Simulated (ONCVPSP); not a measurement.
**Pseudopotential generation for tantalum: ONCV, PBEsol, scalar-relativistic.**

ONCVPSP 4.0.1 input, shortened (lines: element, Z, core and valence counts, functional; n l f; lmax; l rc ep ncon nbas qcut; lloc lpopt rc5 dvloc0; l nproj debl; icmod fcfact rcfact), PBEsol, scalar-relativistic:

```
  Ta 73.00   12    3  -116133      upf
    1    0    2.00
    2    0    2.00
    2    1    6.00
    3    0    2.00
    3    1    6.00
    3    2   10.00
    4    0    2.00
    4    1    6.00
    4    2   10.00
    4    3   14.00
    5    0    2.00
    5    1    6.00
    5    2    3.00
    6    0    1.50
    6    1    0.50
    3
    0    2.20    0.00    3    6    2.70
    1    2.90    0.00    5    9    2.50
    2    2.30    0.00    4    9    8.20
    3    3.05    0.21    4    7    4.10
    4    5    1.65    0.00
    0    2    2.60
    1    2    2.80
    2    2    0.80
    3    3    1.70
    3    5.50    1.30
```

All-electron outer shells of the reference configuration (PBEsol, scalar-relativistic, ld1.x):

```csv
shell,level (eV),outermost node (bohr),outermost maximum (bohr)
5p,-40.20,0.58,1.13
4f,-25.52,–,0.44
6s,-5.98,1.32,2.74
5d,-4.29,0.65,1.58
6p,-1.75,1.59,3.80
```

(1) Estimate the cutoffs (Ha) at which the residual kinetic energy of the hardest occupied pseudo-wave falls to 1 and 0.1 mHa per electron.

(2) What does a ghost test show?

## Answers

(1) 14 Ha and 26 Ha. The cutoffs count occupied waves only; projector 2 of the p channel, the hardest unoccupied one, needs 38 Ha at the loose tolerance.

(2) Ghosts flagged at negative energy: s at -3.6 eV; GHOST(+) flagged for p at 45.7 eV, f at 373.9 eV. A true bound ghost makes a file unfit for plane-wave use.

Its largest configuration-test error is -87 meV (5d4 6s0 6p0). 2 of 4 tests not solved or not reliable.

Time and hardware: the ONCVPSP run behind this took 10 s of wall time on one thread (processor not recorded).
